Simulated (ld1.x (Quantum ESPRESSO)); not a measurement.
## BP86 TM dataset for copper (Cu), scalar-relativistic all-electron reference.

The input file (ld1.x (Quantum ESPRESSO) 7.5):

```
&input
   title='Cu', zed=29., rel=1, dft='BP', iswitch=3,
   config='[Ar] 3d10 4s0.5 4p0',
   nld=3, rlderiv=1.50, eminld=-11.0, emaxld=5.0, deld=0.04
 /
 &inputp
   pseudotype=2, tm=.true., lloc=0,
   nlcc=.true., rcore=0.60,
   file_pseudopw='Cu.UPF', file_wfcaegen='ae.wfc', file_wfcncgen='nc.wfc', file_beta='beta', file_chi='chi'
 /
3
3P  2  1   6.00   0.00  1.15  1.15  0.0
3D  3  2  10.00   0.00  1.35  1.35  0.0
3S  1  0   2.00   0.00  0.80  0.80  0.0
 &test
   configts(1)='3s2 3p6 3d10 4s0.5 4p0'
 /
```

Command:

```bash
ld1.x < Cu.in > Cu.out
```

Resulting log (shortened: banner, matrices, multipoles, cross overlaps and the repeated all-electron block are left out):

```
Program LD1 v.7.5
     --------------------------- All-electron run ----------------------------

     Cu
     scalar relativistic calculation

     atomic number is 29.00
     dft =BP   lsd =0 sic =0 latt =0  beta=0.20 tr2=1.0E-14
     Exchange-correlation= BP
                           (   1   1   1   1   0   0   0)
     mesh =1199 r(mesh) = 100.25372 a.u. xmin = -7.00 dx = 0.01250
     1 Ry =  13.60569312 eV, c = 137.03599908

     n l     nl                  e(Ry)          e(Ha)          e(eV)
     1 0     1S 1( 2.00)      -651.0626      -325.5313     -8858.1574
     2 0     2S 1( 2.00)       -78.4185       -39.2092     -1066.9375
     2 1     2P 1( 6.00)       -67.7218       -33.8609      -921.4016
     3 0     3S 1( 2.00)        -8.7398        -4.3699      -118.9107
     3 1     3P 1( 6.00)        -5.6134        -2.8067       -76.3743
     3 2     3D 1(10.00)        -0.6833        -0.3417        -9.2974
     4 0     4S 1( 0.50)        -0.6078        -0.3039        -8.2689
     4 1     4P 1( 0.00)        -0.2544        -0.1272        -3.4619

     final scf error:  7.2E-15 reached in  30 iterations

     Etot =   -3310.490662 Ry,   -1655.245331 Ha,  -45041.520035 eV

     Ekin =    3359.716661 Ry,    1679.858331 Ha,   45711.273871 eV
     Encl =   -7961.585333 Ry,   -3980.792667 Ha, -108322.886815 eV
     Eh   =    1427.334513 Ry,     713.667256 Ha,   19419.875361 eV
     Exc  =    -135.956503 Ry,     -67.978251 Ha,   -1849.782452 eV

     normalization and overlap integrals

     s(1S/1S) =  1.000000  <r> =   0.0521  <r2> =    0.0037  r(max) =   0.0341
     s(2S/2S) =  1.000000  <r> =   0.2352  <r2> =    0.0653  r(max) =   0.1960
     s(2P/2P) =  1.000000  <r> =   0.2064  <r2> =    0.0523  r(max) =   0.1585
     s(3S/3S) =  1.000000  <r> =   0.7122  <r2> =    0.5868  r(max) =   0.6112
     s(3P/3P) =  1.000000  <r> =   0.7499  <r2> =    0.6661  r(max) =   0.6189
     s(3D/3D) =  1.000000  <r> =   1.0309  <r2> =    1.4927  r(max) =   0.6036
     s(4S/4S) =  1.000000  <r> =   2.7150  <r2> =    8.5741  r(max) =   2.1874
     s(4P/4P) =  1.000000  <r> =   3.8963  <r2> =   18.0990  r(max) =   3.0274

     ------------------------ End of All-electron run ------------------------

     --------------------- Generating NC pseudopotential ---------------------

      Generating local pot.: lloc=0, matching radius rcloc =   0.8000

      Computing core charge for nlcc:

       r > 0.60 : true rho core
       r < 0.60 : rho core = a sin(br)/r    a=   1.81  b=   4.69

      Integrated core pseudo-charge :   0.76

      Wfc   3P  rcut= 1.142  Using Troullier-Martins method

      Wfc   3D  rcut= 1.360  Using Troullier-Martins method

     ------------------- End of pseudopotential generation -------------------

     Computing logarithmic derivative in   1.49402
     Computing logarithmic derivative in   1.49402
     Computing the partial wave expansion
       no projector for channel:   0
     R is outside the sphere for l=    1 j= 0.00
     R is outside the sphere for l=    2 j= 0.00

     ---------------------- Testing the pseudopotential ----------------------

     Cu
     scalar relativistic calculation

     atomic number is 29.00   valence charge is 19.00
     dft =BP   lsd =0 sic =0 latt =0  beta=0.20 tr2=1.0E-14
     mesh =1199 r(mesh) = 100.25372 xmin = -7.00 dx = 0.01250

     n l     nl             e AE (Ry)        e PS (Ry)    De AE-PS (Ry)
     1 0     3S   1( 2.00)       -8.73978       -8.73996        0.00018
     2 1     3P   1( 6.00)       -5.61341       -5.61342        0.00002
     3 2     3D   1(10.00)       -0.68335       -0.68335        0.00000
     2 0     4S   1( 0.50)       -0.60775       -0.61541        0.00766  !
     3 1     4P   1( 0.00)       -0.25444       -0.25552        0.00108

     eps = 6.5E-15  iter = 91

     Etot =   -3310.490662 Ry,   -1655.245331 Ha,  -45041.520035 eV
     Etotps =  -387.055305 Ry,    -193.527652 Ha,   -5266.155696 eV

     Ekin =     211.800386 Ry,     105.900193 Ha,    2881.691049 eV
     Encl =    -833.653316 Ry,    -416.826658 Ha,  -11342.431191 eV
     Ehrt =     339.186094 Ry,     169.593047 Ha,    4614.861906 eV
     Ecxc =     -38.504874 Ry,     -19.252437 Ha,    -523.885504 eV
     (Ecc =      -0.488202 Ry,      -0.244101 Ha,      -6.642332 eV)
     Epseu=     -65.883594 Ry,     -32.941797 Ha,    -896.391956 eV

     ---------------------- End of pseudopotential test ----------------------
```

ld1.x takes every shell without a wave as core, so the model core holds the 4s electrons as well and exchange and correlation see them twice. This cancels in the reference configuration, but the file is broken for other ones, and its errors say nothing about a proper core correction.

Generation and configuration tests took about 2.1 s on one core of a shared server CPU.

Transferability test of the new file with ld1.x, input:

```
&input
   title='Cu', zed=29., rel=1, dft='BP', iswitch=2,
   config='[Ar] 3d10 4s0.5 4p0'
 /
 &test
   file_pseudo='Cu.UPF', nconf=8,
   configts(1)='3s2 3p6 3d10 4s0.5 4p0',
   configts(2)='3s2 3p6 3d10 4s1 4p0',
   configts(3)='3s2 3p6 3d10 4s0 4p0',
   configts(4)='3s2 3p6 3d9 4s0 4p0',
   configts(5)='3s2 3p6 3d10 4s0 4p1',
   configts(6)='3s2 3p6 3d7 4s0 4p0',
   configts(7)='3s2 3p6 3d8 4s0 4p0',
   configts(8)='3s2 3p6 3d9 4s2 4p0'
 /
```

```bash
ld1.x < Cu.test.in > Cu.test.out
```

Pseudopotential blocks of its output, shortened (energy terms left out):

```
     ---------------------- Testing the pseudopotential ----------------------

     n l     nl             e AE (Ry)        e PS (Ry)    De AE-PS (Ry)
     1 0     3S   1( 2.00)       -8.73978       -8.73996        0.00018
     2 1     3P   1( 6.00)       -5.61341       -5.61342        0.00002
     3 2     3D   1(10.00)       -0.68335       -0.68335        0.00000
     2 0     4S   1( 0.50)       -0.60775       -0.61541        0.00766  !
     3 1     4P   1( 0.00)       -0.25444       -0.25552        0.00108

     eps = 9.4E-15  iter =111

     Etot =   -3310.490662 Ry,   -1655.245331 Ha,  -45041.520035 eV
     Etotps =  -387.055305 Ry,    -193.527652 Ha,   -5266.155696 eV

     ---------------------- End of pseudopotential test ----------------------

          ---------------------- Testing the pseudopotential ----------------------

     n l     nl             e AE (Ry)        e PS (Ry)    De AE-PS (Ry)
     1 0     3S   1( 2.00)       -8.43985       -8.43284       -0.00701  !
     2 1     3P   1( 6.00)       -5.31230       -5.30526       -0.00704  !
     3 2     3D   1(10.00)       -0.38245       -0.37494       -0.00751  !
     2 0     4S   1( 1.00)       -0.35260       -0.35031       -0.00229
     3 1     4P   1( 0.00)       -0.05590       -0.04842       -0.00748  !

     eps = 7.8E-15  iter = 37

     Etot =   -3310.729878 Ry,   -1655.364939 Ha,  -45044.774734 eV
     Etotps =  -387.295705 Ry,    -193.647853 Ha,   -5269.426515 eV
     dEtot_ae =      -0.239216 Ry
     dEtot_ps =      -0.240401 Ry,   Delta E=       0.001185 Ry

     ---------------------- End of pseudopotential test ----------------------

          ---------------------- Testing the pseudopotential ----------------------

     n l     nl             e AE (Ry)        e PS (Ry)    De AE-PS (Ry)
     1 0     3S   1( 2.00)       -9.06940       -9.07945        0.01004  !
     2 1     3P   1( 6.00)       -5.94440       -5.95402        0.00962  !
     3 2     3D   1(10.00)       -1.01277       -1.02289        0.01012  !
     2 0     4S   1( 0.00)       -0.87677       -0.90101        0.02424  !
     3 1     4P   1( 0.00)       -0.47369       -0.49379        0.02010  !

     eps = 9.1E-15  iter = 22

     Etot =   -3310.119832 Ry,   -1655.059916 Ha,  -45036.474633 eV
     Etotps =  -386.676868 Ry,    -193.338434 Ha,   -5261.006810 eV
     dEtot_ae =       0.370830 Ry
     dEtot_ps =       0.378436 Ry,   Delta E=      -0.007606 Ry

     ---------------------- End of pseudopotential test ----------------------

          ---------------------- Testing the pseudopotential ----------------------

     n l     nl             e AE (Ry)        e PS (Ry)    De AE-PS (Ry)
     1 0     3S   1( 2.00)      -10.31369      -10.33167        0.01798  !
     2 1     3P   1( 6.00)       -7.17873       -7.19630        0.01757  !
     3 2     3D   1( 9.00)       -2.18391       -2.19926        0.01535  !
     2 0     4S   1( 0.00)       -1.63098       -1.67863        0.04765  !
     3 1     4P   1( 0.00)       -1.10719       -1.15290        0.04571  !

     eps = 3.5E-15  iter = 33

     Etot =   -3308.544356 Ry,   -1654.272178 Ha,  -45015.039189 eV
     Etotps =  -385.087923 Ry,    -192.543961 Ha,   -5239.388104 eV
     dEtot_ae =       1.946306 Ry
     dEtot_ps =       1.967382 Ry,   Delta E=      -0.021075 Ry

     ---------------------- End of pseudopotential test ----------------------

          ---------------------- Testing the pseudopotential ----------------------

     n l     nl             e AE (Ry)        e PS (Ry)    De AE-PS (Ry)
     1 0     3S   1( 2.00)       -8.59487       -8.59313       -0.00174
     2 1     3P   1( 6.00)       -5.46857       -5.46669       -0.00189
     3 2     3D   1(10.00)       -0.53646       -0.53493       -0.00153
     2 0     4S   1( 0.00)       -0.45894       -0.46237        0.00343
     3 1     4P   1( 1.00)       -0.13718       -0.13019       -0.00699  !

     eps = 8.8E-15  iter = 25

     Etot =   -3310.421726 Ry,   -1655.210863 Ha,  -45040.582115 eV
     Etotps =  -386.979325 Ry,    -193.489662 Ha,   -5265.121940 eV
     dEtot_ae =       0.068936 Ry
     dEtot_ps =       0.075980 Ry,   Delta E=      -0.007044 Ry

     ---------------------- End of pseudopotential test ----------------------

          ---------------------- Testing the pseudopotential ----------------------

     n l     nl             e AE (Ry)        e PS (Ry)    De AE-PS (Ry)
     1 0     3S   1( 2.00)      -13.51020      -13.53123        0.02103  !
     2 1     3P   1( 6.00)      -10.33957      -10.36133        0.02176  !
     3 2     3D   1( 7.00)       -5.21756       -5.21321       -0.00435
     2 0     4S   1( 0.00)       -3.49795       -3.58768        0.08973  !
     3 1     4P   1( 0.00)       -2.77276       -2.85445        0.08170  !

     eps = 9.8E-15  iter = 20

     Etot =   -3301.278506 Ry,   -1650.639253 Ha,  -44916.182266 eV
     Etotps =  -377.801778 Ry,    -188.900889 Ha,   -5140.255048 eV
     dEtot_ae =       9.212156 Ry
     dEtot_ps =       9.253527 Ry,   Delta E=      -0.041371 Ry

     ---------------------- End of pseudopotential test ----------------------

          ---------------------- Testing the pseudopotential ----------------------

     n l     nl             e AE (Ry)        e PS (Ry)    De AE-PS (Ry)
     1 0     3S   1( 2.00)      -11.81206      -11.83442        0.02236  !
     2 1     3P   1( 6.00)       -8.66128       -8.68360        0.02232  !
     3 2     3D   1( 8.00)       -3.59950       -3.61157        0.01207  !
     2 0     4S   1( 0.00)       -2.51088       -2.58035        0.06946  !
     3 1     4P   1( 0.00)       -1.88067       -1.94689        0.06621  !

     eps = 1.0E-14  iter = 90

     Etot =   -3305.671126 Ry,   -1652.835563 Ha,  -44975.946905 eV
     Etotps =  -382.199948 Ry,    -191.099974 Ha,   -5200.095210 eV
     dEtot_ae =       4.819536 Ry
     dEtot_ps =       4.855356 Ry,   Delta E=      -0.035820 Ry

     ---------------------- End of pseudopotential test ----------------------

          ---------------------- Testing the pseudopotential ----------------------

     n l     nl             e AE (Ry)        e PS (Ry)    De AE-PS (Ry)
     1 0     3S   1( 2.00)       -8.82737       -8.81629       -0.01108  !
     2 1     3P   1( 6.00)       -5.69036       -5.67956       -0.01080  !
     3 2     3D   1( 9.00)       -0.71045       -0.69573       -0.01473  !
     2 0     4S   1( 2.00)       -0.44038       -0.43563       -0.00474
     3 1     4P   1( 0.00)       -0.09261       -0.08120       -0.01141  !

     eps = 9.3E-15  iter = 45

     Etot =   -3310.587175 Ry,   -1655.293588 Ha,  -45042.833164 eV
     Etotps =  -387.160141 Ry,    -193.580071 Ha,   -5267.582069 eV
     dEtot_ae =      -0.096513 Ry
     dEtot_ps =      -0.104837 Ry,   Delta E=       0.008323 Ry

     ---------------------- End of pseudopotential test ----------------------
```
